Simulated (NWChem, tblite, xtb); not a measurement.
**CH3N2OSi (SMILES N#C[SiH]([NH])O): the dipole moment, rung by rung**

CH3N2OSi: 8 atoms, total charge 0, spin state doublet. SMILES: `N#C[SiH]([NH])O`. Geometry: relaxed at GFN2-xTB. This is one conformer, not always the lowest.

```csv
atom,x (Å),y (Å),z (Å)
N,1.1742,-1.7409,1.7505
C,0.7036,-0.9051,1.1345
Si,-0.1207,0.4754,0.1124
N,1.0750,0.7122,-1.0226
O,-1.6488,0.0137,-0.1963
H,-0.3095,1.5771,1.0397
H,1.0292,0.5406,-2.0128
H,-1.9030,-0.6730,-0.8054
```

Each level gives the dipole moment (D). The values are calculated.

```json
{"level": "GFN2-xTB", "kind": "semi-empirical", "program": "xtb", "value (D)": "3.33"}
{"level": "GFN1-xTB", "kind": "semi-empirical", "program": "tblite", "value (D)": "5.00"}
{"level": "GFN0-xTB", "kind": "semi-empirical", "program": "xtb", "value (D)": "9.49"}
{"level": "IPEA1-xTB", "kind": "semi-empirical", "program": "tblite", "value (D)": "4.87"}
{"level": "UHF/STO-3G", "kind": "Hartree–Fock", "program": "NWChem", "value (D)": "4.62"}
{"level": "UHF/3-21G", "kind": "Hartree–Fock", "program": "NWChem", "value (D)": "5.38"}
{"level": "UHF/def2-SVP", "kind": "Hartree–Fock", "program": "NWChem", "value (D)": "5.39"}
{"level": "UB3LYP/6-31G* (spherical functions)", "kind": "global hybrid", "program": "NWChem", "value (D)": "4.94"}
{"level": "UPBE0/def2-SVP", "kind": "global hybrid", "program": "NWChem", "value (D)": "4.93"}
```

The values span 3.33 to 9.49 D. Magnitudes only. Sets without polarisation functions give poor dipoles.

Wall times with 8 atoms in the input: NWChem (5 runs), 9.6 s to 1.8 min each. They ran on one thread of various Intel Xeon processors. The times give a sense of scale. The hosts were shared with other jobs, which can slow a run.
